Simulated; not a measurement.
Reactions of `O[SiH](O)C#[C][GeH3]`.

Program: an electronic-structure code. Geometries: PBE0-D4/def2-TZVP. ΔE: electronic, gas phase. CBS: MP2 limit from def2 TZ/QZ plus the TZ coupled-cluster correction, frozen cores. This one scheme is used for every species. For Br, Ge outer-core shells are correlated without core-valence functions, which leaves a few kJ/mol of doubt a bond. Scalar relativity is left out up to krypton. Each species was taken in one conformer, which may not be the lowest.

Problem. Order these by ΔE at CCSD(T)/CBS, lowest first. (Estimate.)
A. `O[SiH](O)C#[C][GeH3]` + `[SiH3]N[SiH](Cl)Cl` → `O[SiH](O)N[SiH](Cl)Cl` + `[SiH3]C#[C][GeH3]`
B. `O[SiH](O)C#[C][GeH3]` + H–F → `FC#[C][GeH3]` + `O[SiH2]O`
C. `O[SiH](O)C#[C][GeH3]` + `C=C(O)F` → `C=C(F)[SiH](O)O` + `OC#[C][GeH3]`
D. `O[SiH](O)C#[C][GeH3]` + `CO[SiH2]S[SiH3]` → `CO[SiH2][S][GeH3]` + `O[SiH](O)C#C[SiH3]`
E. `O[SiH](O)C#[C][GeH3]` + `CBr` → `O[SiH](O)Br` + `CC#[C][GeH3]`
F. `O[SiH](O)C#[C][GeH3]` + `O[SiH](S)Cl` → `O[SiH](O)S[SiH](O)Cl` + `C#[C][GeH3]`
G. `O[SiH](O)C#[C][GeH3]` + `[GeH2]` → `O[SiH2]C#[C][GeH3]` + `[OH][GeH]`

Solution. E (-24.8 kcal/mol), F (-8.2 kcal/mol), A (-5.0 kcal/mol), D (-0.4 kcal/mol), G (+5.7 kcal/mol), C (+22.8 kcal/mol), B (+44.8 kcal/mol).

Largest T1 diagnostic: 0.016, for `[OH][GeH]`.

Wall-clock times of runs on species here: PBE0-D4/def2-TZVP vibrational analysis (17 runs), 1.2 s to 3.7 min each. They ran on 2 to 4 threads of various AMD EPYC, Arm Neoverse and Intel Xeon processors (where recorded), plus one NVIDIA H100 GPU for one of the runs. Some shared hosts and GPUs; development build.
